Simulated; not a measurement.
Reactions of C₂H₄F₂, SMILES `FCCF`.

Isolated molecules relaxed with PBE0-D4/def2-TZVP; ΔE leaves out vibrations. CCSD(T)/CBS is the MP2 limit (def2-TZVPP, def2-QZVPP) plus CCSD(T) − MP2 in def2-TZVPP, frozen cores. This one scheme is used for every species. Functionals use def2-TZVPP. Elements past krypton have def2 core potentials. For Ge, Se, Sn outer-core shells are correlated without core-valence functions, which leaves a few kJ/mol of doubt a bond. Scalar relativity is left out up to krypton. One conformer a species, not always the lowest.

| reaction | r2SCAN-D4 (kJ/mol) | B2PLYP (kJ/mol) | ωB97M-V (kJ/mol) | CCSD/CBS(def2) (kJ/mol) | CCSD(T)/CBS(def2) (kJ/mol) |
| --- | --- | --- | --- | --- | --- |
| `FCCF` + `CCl` → `FCCCCl` + H–F | -49 | -47 | -51 | -60 | -63 |
| `FCCF` + `B[SeH]` → `B[Se]CF` + fluoromethane | 21 | 21 | 24 | 24 | 21 |
| `FCCF` + `NBO` → `NBOCCF` + H–F | 3 | 3 | 1 | -4 | -7 |
| `FCCF` + `[SiH3][SnH3]` → `F[CH2][SnH2][SiH3]` + fluoromethane | 20 | 17 | 20 | 15 | 13 |
| `FCCF` + `[NH2][GeH3]` → `[NH2][GeH2][CH2]F` + fluoromethane | 7 | 5 | 7 | 5 | 3 |
| `FCCF` + CH₃OH → `COCCF` + H–F | -8 | -8 | -10 | -14 | -17 |
| `FCCF` + `O[SiH2]O` → `O[SiH2]OCF` + fluoromethane | 31 | 30 | 31 | 34 | 33 |

Largest T1 diagnostic: 0.013, for `[SiH3][SnH3]`.

Wall-clock times of runs on species here (2 to 13 atoms): PBE0-D4/def2-TZVPP single point (17 runs), 0.15 to 4.1 s each; PBE0-D4/def2-TZVP vibrational analysis (13 runs), 1.2 s to 2.4 min each. They ran on 2 to 4 threads of various Arm Neoverse processors (where recorded). Some hosts were shared, so the times are rough. The program was a development build.
